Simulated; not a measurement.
Reactions of CH$_{7}$GaN$_{2}$O (`N[CH2][Ga]([NH2])[OH]`).

Program: an electronic-structure code. Geometries: PBE0-D4/def2-TZVP. ΔE: electronic, gas phase. CBS: MP2 limit from def2 TZ/QZ plus the TZ coupled-cluster correction, frozen cores. This one scheme is used for every species, atoms too. No spin–orbit coupling; open shells (•) take unrestricted orbitals. Spin–orbit coupling would lower the free atoms: a little for C, O; clearly for Ga. def2 core potentials past Kr. Bonds to Ga, In are less sure, by a few kJ/mol each and by 10 to 20 or more in all where they break to atoms, as the def2 sets lack core-valence functions. Scalar relativity is left out up to krypton. Each species was taken in one conformer, which may not be the lowest.

(1) Order these by ΔE at CCSD(T)/CBS, lowest first. (An estimate is asked.)
A. `N[CH2][Ga]([NH2])[OH]` + H₂ → `[NH2][GaH][OH]` + CH₃NH₂
B. `N[CH2][Ga]([NH2])[OH]` → `[CH2]` (triplet) + `[NH2][Ga]([NH2])[OH]`
C. `N[CH2][Ga]([NH2])[OH]` → C• + Ga• + 7 H• + 2 N• + O•
D. `N[CH2][Ga]([NH2])[OH]` + `[OH][InH2]` → `NC[O][InH2]` + `[NH2][GaH][OH]`
E. `N[CH2][Ga]([NH2])[OH]` + H₂ → `[CH3][Ga]([NH2])[OH]` + NH₃
F. `N[CH2][Ga]([NH2])[OH]` + `N=C1CO1` → `N[CH2][GaH][OH]` + `N=C1OC1N`
G. `N[CH2][Ga]([NH2])[OH]` + NH₃ → `[NH2][Ga]([NH2])[OH]` + CH₃NH₂
H. `N[CH2][Ga]([NH2])[OH]` + `BC` → `C[BH][Ga]([NH2])[OH]` + CH₃NH₂

Largest T1 diagnostic: 0.017, for `[OH][InH2]`.

Results:

(1) E (-126.9 kJ/mol), G (-53.3 kJ/mol), A (-42.0 kJ/mol), H (-14.4 kJ/mol), D (+33.3 kJ/mol), F (+73.2 kJ/mol), B (+338.0 kJ/mol), C (+4160.3 kJ/mol).

Wall-clock times of runs on species here (2 to 12 atoms): PBE0-D4/def2-TZVP relaxation (15 runs), 0.15 to 99 s each on 2 to 4 threads, plus one NVIDIA H100 GPU for one of the runs; PBE0-D4/def2-TZVP vibrational analysis (13 runs), 0.15 s to 3.2 min each on 2 to 4 threads, plus one NVIDIA H100 GPU for one of the runs. They ran on various AMD EPYC, Arm Neoverse and Intel Xeon processors (where recorded). Some hosts and some GPUs were shared, and the program was a development build.
